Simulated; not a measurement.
The gradient vanishes at this geometry of [WCl6]+ (point group C2v).

```xyz
7

W      0.0147    -0.1748    -0.1843
Cl     2.0154     0.7622    -0.7626
Cl     0.5243     0.4255     2.1584
Cl    -0.7723     0.0669    -2.2706
Cl    -1.9990    -0.9609     0.5521
Cl    -0.7354     2.0830     0.4846
Cl     0.9523    -2.2017     0.0223
```
Charge +1, spin multiplicity 2.

Q: Minimum or saddle, according to PBE/def2-SVP with def2 ECPs, unrestricted?

A: Minimum. Harmonic wavenumbers (cm⁻¹): 53, 83, 114, 118, 140, 163, 190, 193, 195, 219, 314, 369 (the lowest ones). No other multiplicity that converged ends lower. At this point <S²> = 0.75. Spin–orbit coupling is left out, which matters for heavy atoms.
